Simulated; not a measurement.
Ga, configuration [Ar] 3d10 4s2 4p1. Method: Dirac Kohn-Sham, PBEsol, spin-unpolarised, spherical densities, point nucleus; open shells fill j = l - 1/2 first; computed with a radial shooting solver on a logarithmic mesh with Libxc functionals.

Spin-orbit splittings of the eigenvalues, e(l+1/2) - e(l-1/2), with zeta = 2 splitting/(2l+1) and mean radii in bohr:

shell,occ.,splitting (eV),zeta (eV),<r> j=l-1/2,<r> j=l+1/2
2p,6,27.62,18.41,0.1884,0.1919
3p,6,3.628,2.419,0.6722,0.6831
3d,10,0.4618,0.1847,0.8072,0.8136
4p,1,0.1177,0.07844,3.354,3.422

The calculation behind this took 0.15 s (wall time) on one thread (processor not recorded).
